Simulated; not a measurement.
Input (RI-MP2/def2-TZVPPD):
A basis named .json is the Basis Set Exchange file of that set.

Input:
```yaml
crystal:
  periodic: [false, false, false]
  atoms:
    - {symbol: K, position_ang: [-0.00000000, -0.00000000, -0.74845923]}
    - {symbol: O, position_ang: [0.00000000, 0.00000000, 1.47370794]}
    - {symbol: H, position_ang: [0.00000000, 0.00000000, 2.43106183]}
basis:
  gaussian:
    orbitals: def2-TZVPPD.json
    fitting: {mean_field: def2-universal-jkfit, correlation: def2-TZVPPD-RIFIT.json}
magnetization: {spin_polarized: true, initial_magnetization: 2}
correlation: {method: mp2, electrons: outside_noble_gas}
```

End of the output:

```
integrals: 0.02 GiB planned
255 factors; integrals over basis functions are off by at most 8.8e-1 eV
238 factors; integrals over basis functions are off by at most 1.6e1 eV
mean field: 0.14 GiB planned
mean field evaluation 1: about -18354.9491 eV, gradient 1.3e1 eV
mean field evaluation 2: about -18355.5756 eV, gradient 4.6e0 eV
mean field evaluation 4: about -18355.7103 eV, gradient 4.9e-1 eV
mean field evaluation 8: about -18355.7221 eV, gradient 2.0e-6 eV
mean field evaluation 16: about -18355.3903 eV, gradient 2.8e0 eV
mean field evaluation 32: about -18354.7224 eV, gradient 6.9e-1 eV
mean field evaluation 64: about -18355.6966 eV, gradient 6.6e-1 eV
mean field -18355.72208051 eV, -674.5603445035 hartree, gradient 2.0e-6 eV, S^2 2.006199; 12 other end points of the search recorded, 0 dependent functions left out
10 core orbitals not correlated, not the lowest: weight in the atoms' cores, before any rotation towards them, 0.912 or more for the frozen orbitals, at most 0.076 for the correlated occupied ones
reference -18355.72208051 eV, -674.5603445035 hartree; 5, 3 occupied and 78, 80 virtual orbitals, 238 factors
second order -5.42665439 eV of doubles, -0.00000000 eV of singles
Total energy: -18361.14873490 eV, -674.7597703740 hartree
```

This state (charge 0, triplet) is run at the relaxed geometry of the species with charge 0 and multiplicity 1, and is a spin state other than that species' own.
